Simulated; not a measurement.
Sn₄Cl₄. Charge 0, multiplicity 1. Geometry PBE0-D4/def2-SVP, basis def2-TZVP.

```xyz
8

Sn   -0.652   -1.551   -1.633
Sn    0.520   -1.265    0.979
Sn   -0.493    1.251   -1.005
Sn    0.653    1.530    1.609
Cl    2.747    2.634    1.917
Cl   -2.788   -2.596   -1.862
Cl    1.217   -3.037    2.385
Cl   -1.204    3.034   -2.390
```

| run | HOMO (eV) | LUMO (eV) |
| --- | --- | --- |
| A | -5.54 | -4.25 |
| B | -5.73 | -4.40 |
| C | -5.97 | -4.44 |
| D | -6.48 | -3.94 |

In the def2 sets Sn takes a core potential; there is no spin–orbit coupling. Another isomer (singlet) lies 1.48 eV lower at PBE0-D4/def2-TZVP; other spin states weren't run for this one.

Q: The runs used BLYP, PBE, PBE0, r2SCAN. Estimate which is which.

A: A BLYP (0 % exact exchange); B PBE (0 % exact exchange); C r2SCAN (0 % exact exchange); D PBE0 (25 % exact exchange). Exact exchange lowers occupied and raises empty levels; among semilocal functionals meta-GGAs tend to open the gap a little, and such runs are hard to tell apart. The gap grows from 1.29 eV (BLYP) to 2.54 eV (PBE0). The restricted singlet is unstable towards broken spin symmetry in Hartree–Fock (as tested in another run); at BLYP-D4/def2-TZVP, PBE-D4/def2-TZVP, r2SCAN-D4/def2-TZVP, PBE0-D4/def2-TZVP this wasn't settled.

Wall times with 8 atoms in the input: BLYP-D4/def2-TZVP single point, 11 s; PBE-D4/def2-TZVP single point, 17 s; r2SCAN-D4/def2-TZVP single point, 23 s; PBE0-D4/def2-TZVP single point, 34 s. They ran on 4 threads of Intel Xeon at 2.5 GHz. This isn't a like-for-like benchmark. The hosts were shared with other jobs. The program was a development build.
